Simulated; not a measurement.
Results at the PBE0-D4/def2-TZVP geometry: LUMO energy (PBE0/def2-TZVPP) 0.90 eV; size of the dipole moment (PBE/def2-TZVPP) 0.87 D; HOMO energy (B3LYP/def2-TZVPP) -6.23 eV.

Each molecule was computed in one conformer, which needn't be the lowest.

Task: Which molecule gave them?
A. `C=CC(=O)OC1CCOC1=O`
B. `CN(C)N`
C. `CNN`
D. `CN(C)N[Si](C)(C)C`

Result: D. The others give `CN(C)N`: 0.99, 1.42, -6.19; `CNN`: 0.98, 1.80, -6.36; `C=CC(=O)OC1CCOC1=O`: -1.66, 3.45, -7.81.

B3LYP here is the variant with VWN-RPA as its local correlation; programs differ in this.

Wall time of a run on species here: PBE0-D4/def2-TZVP vibrational analysis, 61 s. It ran on 2 threads (processor not recorded). Development build of the program.
